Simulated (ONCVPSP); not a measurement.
## Pseudopotential generation for nitrogen (N): ONCV, LDA (Perdew-Zunger), scalar-relativistic.

ONCVPSP 4.0.1 was run on this input:

```
# ATOM AND REFERENCE CONFIGURATION
# atsym  z   nc   nv     iexc    psfile
  N 7.00    1    2        3      upf
#
#   n    l    f
    1    0    2.00
    2    0    2.00
    2    1    3.00
#
# PSEUDOPOTENTIAL AND OPTIMIZATION
# lmax
    1
#
#   l,   rc,      ep,       ncon, nbas, qcut
    0    1.00    0.00    4    8    7.40
    1    1.30    0.00    4    8    9.80
#
# LOCAL POTENTIAL
# lloc, lpopt,  rc(5),   dvloc0
    4    5    0.80    4.00
#
# VANDERBILT-KLEINMAN-BYLANDER PROJECTORs
# l, nproj, debl
    0    2    2.30
    1    2    2.80
#
# MODEL CORE CHARGE
# icmod, fcfact, rcfact
    3    4.75    1.50
#
# LOG DERIVATIVE ANALYSIS
# epsh1, epsh2, depsh
   -2.00    5.00    0.02
#
# OUTPUT GRID
# rlmax, drl
    6.00    0.01
#
# TEST CONFIGURATIONS
# ncnf
    4
# nvcnf
#   n    l    f
    2
    2    0    2.00
    2    1    2.00
#
    2
    2    0    2.00
    2    1    1.00
#
    2
    2    0    2.00
    2    1    0.00
#
    2
    2    0    1.00
    2    1    0.00
#
```

Command:

```bash
oncvpsp.x < N.dat > N.out
```

Resulting log (shortened: citation, most of the input echo, consistency checks and plot data are left out):

```
ONCVPSP  (Optimized Norm-Conservinng Vanderbilt PSeudopotential)
scalar-relativistic version 4.0.1

#   n    l    f        energy (Ha)
    1    0    2.00    -1.4020860E+01
    2    0    2.00    -6.7703363E-01
    2    1    3.00    -2.6613515E-01

Reference configufation results
  iterations    22
  all-electron total energy (Ha)   -5.40539021D+01

Begin loop to  construct optimized pseudo wave functions
and semi-local pseudopoentials for all angular momenta

   Wellstate for l =  0  n =  3
     eigenvalue =   1.6230
     asymptotic potential =   2.1230
     half-point radius =  2.1160

Calculating optimized projector #   1

 for l=   0

    Fraction of norm inside rc  0.328313
    Optimizing pswf for qcut=   7.39 a_B^-1,  ecut=  27.33 Ha
    Residual kinetic energy error=  7.06D-04 Ha

    Energy error per electron        Cutoff
         Ha          eV             Ha
         0.01000     0.27211       17.14
         0.00100     0.02721       26.00
         0.00010     0.00272      102.18
         0.00001     0.00027      172.41

Calculating optimized projector #   2

 for l=   0

    Fraction of norm inside rc  0.138675
    Optimizing pswf for qcut=   7.39 a_B^-1,  ecut=  27.33 Ha
    Residual kinetic energy error=  8.26D-04 Ha

    Energy error per electron        Cutoff
         Ha          eV             Ha
         0.01000     0.27211       17.69
         0.00100     0.02721       26.63
         0.00010     0.00272       58.33
         0.00001     0.00027      212.05

   Wellstate for l =  1  n =  4
     eigenvalue =   2.5339
     asymptotic potential =   3.0339
     half-point radius =  3.0780

Calculating optimized projector #   1

 for l=   1

    Fraction of norm inside rc  0.501620
    Optimizing pswf for qcut=   9.79 a_B^-1,  ecut=  47.94 Ha
    Residual kinetic energy error=  2.92D-06 Ha

    Energy error per electron        Cutoff
         Ha          eV             Ha
         0.01000     0.27211       23.93
         0.00100     0.02721       32.68
         0.00010     0.00272       39.30
         0.00001     0.00027       44.72

Calculating optimized projector #   2

 for l=   1

    Fraction of norm inside rc  0.097108
    Optimizing pswf for qcut=   9.79 a_B^-1,  ecut=  47.94 Ha
    Residual kinetic energy error=  1.99D-05 Ha

    Energy error per electron        Cutoff
         Ha          eV             Ha
         0.01000     0.27211       26.42
         0.00100     0.02721       35.94
         0.00010     0.00272       43.23
         0.00001     0.00027       55.85

Construct Vanderbilt / Kleinmman-Bylander projectors

B matrix Hermiticity error, ll=   0
   1   2    1.4312E-04

  Orthonormal projector coefficients  7.7256E+00  1.4960E+00

B matrix Hermiticity error, ll=   1
   1   2   -1.1001E-04

  Orthonormal projector coefficients -5.1954E+00 -9.0415E-01

Model core correction analysis
  based on d2Exc/dn_idn_j

d2excae - all-electron derivatives

   -4.977538D-02   -4.351652D-02
   -4.351847D-02   -4.170059D-02

d2excps - pseudofunction derivatives with no core correction

   -5.110921D-02   -4.673660D-02
   -4.673793D-02   -4.498720D-02

rms 2nd derivative error    2.885950E-03

rmatch, rhocmatch    0.4526    6.1699

Teter function model core charge with specified parameters

d2excps - pseudofunction derivatives with core correction

   -4.910615D-02   -4.428635D-02
   -4.428807D-02   -4.189013D-02

rms 2nd derivative error    6.458934E-04

Pseudoatom total energy   -9.672655

Diagnostic tests using Vanderbilt-Kleinman-Bylander pseudopotentials
  1 or more projectors used as specified by nproj input data

   l    rcore       rmatch      e in        delta e   norm test  slope test

   0   1.0028271   1.0332751  -0.6770336  -0.0000098   1.0000380   1.0002764
   0   1.0028271   1.0332751   1.6229664   0.0000109   1.0001767   1.0001767

   1   1.3047798   1.3443958  -0.2661351  -0.0000033   1.0000259   1.0000386
   1   1.3047798   1.3443958   2.5338649   0.0000182   1.0001334   1.0001334

 Testing for bound ghosts
   n   l    E NL Schr. Eq   E Basis Diag.   E Cutoff

   1   0       -0.677043       -0.636590    259.11

   2   1       -0.266138       -0.248465    177.12

 Testing for highly-localized positive-energy ghosts
       l    <radius>/rc     E Basis Diag.   E Cutoff

Test configuration 0

   n   l     f        eae           eps        diff
   1   0  2.0000  -14.02086029
   2   0  2.0000   -0.67703363   -0.67704347   -9.84D-06
   2   1  3.0000   -0.26613515   -0.26613843   -3.29D-06

    Total energies and differences
      AE_ref= -5.40539021D+01  AE_tst= -5.40539021D+01  dif=  0.00D+00
      PS_ref= -9.67265522D+00  PS_tst= -9.67265522D+00  dif=  0.00D+00
      PSP excitation error=  0.00D+00

Test configuration 1

   n   l     f        eae           eps        diff
   1   0  2.0000  -14.64365625
   2   0  2.0000   -1.18517356   -1.18516568    7.89D-06
   2   1  2.0000   -0.76499715   -0.76434814    6.49D-04

    Total energies and differences
      AE_ref= -5.40539021D+01  AE_tst= -5.35492729D+01  dif=  5.05D-01
      PS_ref= -9.67265522D+00  PS_tst= -9.16822869D+00  dif=  5.04D-01
      PSP excitation error=  2.03D-04

Test configuration 2

   n   l     f        eae           eps        diff
   1   0  2.0000  -15.45808318
   2   0  2.0000   -1.79679402   -1.79569725    1.10D-03
   2   1  1.0000   -1.38235134   -1.37896908    3.38D-03

    Total energies and differences
      AE_ref= -5.40539021D+01  AE_tst= -5.24846513D+01  dif=  1.57D+00
      PS_ref= -9.67265522D+00  PS_tst= -8.10534181D+00  dif=  1.57D+00
      PSP excitation error=  1.94D-03

Test configuration 3

   n   l     f        eae           eps        diff
   1   0  2.0000  -16.44737199
   2   0  2.0000   -2.49127182   -2.48660161    4.67D-03

    Total energies and differences
      AE_ref= -5.40539021D+01  AE_tst= -5.07513812D+01  dif=  3.30D+00
      PS_ref= -9.67265522D+00  PS_tst= -6.37842019D+00  dif=  3.29D+00
      PSP excitation error=  8.29D-03

Test configuration 4

psatom: WARNING lschvkbb convergence error n,l,iter=   2   1   4
ea(ii),et,emin,emax -2.903519E-01 -3.193871E-01 -3.193871E-01 -3.193871E-01
run_config: WARNING for fully non-local PS atom, stg. 1
 WARNING no output for configuration 5
```

The run took about 1.8 s on one core of a shared server CPU.
